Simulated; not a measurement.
The numbers below are computed, except where a source is named.
All-electron atom: Cf LXVI in [Ar] 3d10 4s2 4p3.

Level of theory: non-relativistic Kohn-Sham, PBE, spin-polarised, spherical densities, point nucleus; open shells are filled with parallel spins first (spin-orbit coupling, left out, can overturn this in heavy ions); relativity is left out, which matters for an element this heavy (a radial shooting solver on a logarithmic mesh with Libxc functionals).

Energy parts (eV):
part                       energy
total                  -711759.46
kinetic                 711709.02
electron-nucleus      -1528884.53
Hartree                 114116.06
exchange-correlation     -8700.02

Orbitals (lengths in bohr, moments of r in powers of bohr; <r^-3> diverges for s and p1/2):
| orbital | occ. | eigenvalue (eV) | <r^-3> | <1/r> | <r^4> |
|---|---|---|---|---|---|
| 1s up | 1 | -118597.0 | - | 97.44 | 2.539e-07 |
| 1s down | 1 | -118592.6 | - | 97.44 | 2.539e-07 |
| 2s up | 1 | -24115.38 | - | 23.22 | 0.00003891 |
| 2s down | 1 | -24113.10 | - | 23.22 | 0.00003890 |
| 2p up | 3 | -23521.32 | 34410 | 23.26 | 0.00002399 |
| 2p down | 3 | -23517.50 | 34400 | 23.26 | 0.00002399 |
| 3s up | 1 | -8942.737 | - | 9.414 | 0.001115 |
| 3s down | 1 | -8938.570 | - | 9.417 | 0.001112 |
| 3p up | 3 | -8662.820 | 8290 | 9.374 | 0.0009507 |
| 3p down | 3 | -8658.151 | 8292 | 9.376 | 0.0009480 |
| 3d up | 5 | -8153.357 | 1517 | 9.299 | 0.0005844 |
| 3d down | 5 | -8149.260 | 1518 | 9.301 | 0.0005828 |
| 4s up | 1 | -4565.233 | - | 4.902 | 0.01339 |
| 4s down | 1 | -4544.114 | - | 4.900 | 0.01344 |
| 4p up | 3 | -4436.751 | 2960 | 4.858 | 0.01277 |
| 4p down | 0 | -4415.839 | 2962 | 4.859 | 0.01281 |

The highest occupied level is 4p up at -4436.8 eV. Spin moment in Bohr magnetons: 3. The electron density at the nucleus is 6.822e+05 e/bohr^3. Virial ratio -V/T = 2.00007. For comparison, the ionisation energy in NIST's Atomic Spectra Database is 4570 eV (theoretical). In exact Kohn-Sham theory the highest level is minus the ionisation energy, but local and semilocal functionals leave it too shallow, through self-interaction and a potential that decays too fast; potentials with the right tail come closer. Summed over all electrons, <r^2> = 0.9095 bohr^2, which gives a Langevin (diamagnetic) susceptibility term of -0.72 x 10^-6 cm^3/mol. The spin density at the nucleus is -11.90 e/bohr^3 (1s -13.51, 2s 1.40, 3s -2.19, 4s 2.40). The density falls to 0.001 e/bohr^3 at r = 0.75 bohr.

Cost: the calculation behind this took 0.13 s on one thread (processor not recorded).
